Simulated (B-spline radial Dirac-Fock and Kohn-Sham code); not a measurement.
# Rn⁸⁺: scattering cross sections and density moments

System: radon as Rn⁸⁺, [Xe] 4f14 5d10.

Input of the calculation (task.json; shells as n, l, electrons):

```json
{"items": [{
  "Z": 86,
  "q": 8,
  "cfg": [[1, 0, 2], [2, 0, 2], [2, 1, 6], [3, 0, 2], [3, 1, 6], [3, 2, 10], [4, 0, 2], [4, 1, 6], [4, 2, 10], [4, 3, 14], [5, 0, 2], [5, 1, 6], [5, 2, 10]],
  "A": 222,
  "rrms": 5.6915,
  "do": ["scatter"],
  "s": [0.0, 0.05, 0.1, 0.15, 0.2, 0.25, 0.3, 0.35, 0.4, 0.45, 0.5, 0.6, 0.7, 0.8, 0.9, 1.0, 1.1, 1.2, 1.4, 1.6, 1.8, 2.0, 2.5, 3.0, 3.5, 4.0, 5.0, 6.0],
  "pz": [0, 0.1, 0.2, 0.3, 0.4, 0.5, 0.6, 0.8, 1.0, 1.2, 1.4, 1.6, 1.8, 2.0, 2.5, 3.0, 4.0, 5.0, 7.0, 10.0, 15.0, 20.0, 30.0, 40.0, 60.0, 100.0],
  "hv_scatter": [5000, 10000, 20000, 30000, 100000, 200000, 500000, 1000000]
}]}
```

Launch: `python xray_run.py task.json out`

Method: Dirac-Fock orbitals of the configuration average with a finite nucleus. Computed with a radial B-spline solver.

```
Sum of ⟨r⟩                          : 33.06 bohr
Sum of ⟨r²⟩                         : 24.88 bohr²
Sum of ⟨1/r⟩                        : 695.31 per bohr
Langevin diamagnetic susceptibility : -19.7 × 10⁻⁶ cm³/mol
Lamb shielding (α²/3)Σ⟨1/r⟩         : 12340 ppm
```

Coherent scattering is the Thomson cross section weighted by f₀², without anomalous dispersion; incoherent scattering is Klein-Nishina weighted by S. The Lamb formula is the non-relativistic shielding expression. Electron correlation is left out.

```
hν (keV)  coherent (b)  incoherent (b)  incoherent per electron (b)
       5          2987           5.298                       0.0679
      10          1864           11.64                        0.149
      20         897.4           19.90                        0.255
      30         528.6           24.69                        0.316
     100         82.88           31.62                        0.405
     200         24.55           28.99                        0.372
     500         4.515           21.90                        0.281
    1000         1.185           16.28                        0.209
```

Incoherent scattering overtakes coherent scattering between 100 and 200 keV.
